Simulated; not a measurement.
Results of a calculation; reference values are marked as such.
Question: These are the eigenvalues of the occupied orbitals of an atom or ion with whole-number occupations (Ry). Level of theory: scalar-relativistic Kohn-Sham, SCAN, spin-polarised, spherical densities, finite nucleus; meta-GGA in the generalised Kohn-Sham scheme; Fermi nuclear charge, rms radius of each element as measured or else 0.836 A^(1/3) + 0.57 fm (a radial shooting solver on a logarithmic mesh with Libxc functionals).

1s up: -13457.17
1s down: -13457.17
2s up: -2717.953
2s down: -2717.951
2p up: -2068.419
2p down: -2068.417
3s up: -725.6566
3s down: -725.6556
3p up: -551.4955
3p down: -551.4944
3d up: -441.2286
3d down: -441.2266
4s up: -205.3529
4s down: -205.3500
4p up: -148.8745
4p down: -148.8722
4d up: -106.7070
4d down: -106.7039
4f up: -67.04931
4f down: -67.04590
5s up: -51.89307
5s down: -51.88872
5p up: -33.30841
5p down: -33.30600
5d up: -18.07063
5d down: -18.06656
6s up: -8.62052
6s down: -8.59639
5f up: -4.12076
5f down: -4.10899
6p up: -3.88223
6p down: -3.84946
7s up: -0.62623
6d up: -0.45482
6d down: -0.40270

Which element is it, and in what charge state? The configuration may be excited. Open shells, if any, are filled with parallel spins first.

Answer: Z = 110, darmstadtium, charge 0: Ds in [Rn] 5f14 6d9 7s1. The list shows which subshells hold electrons but not how many an open one holds; the 1s level, -6728.6 hartree, gives Z - s = 116.0 by -(Z - s)^2/2, which with screening and relativity narrows Z to a few neighbours, and the depths of the outer levels then fix element, charge and occupations together.

Timing: the calculation behind this took 0.36 s on one thread (processor not recorded).
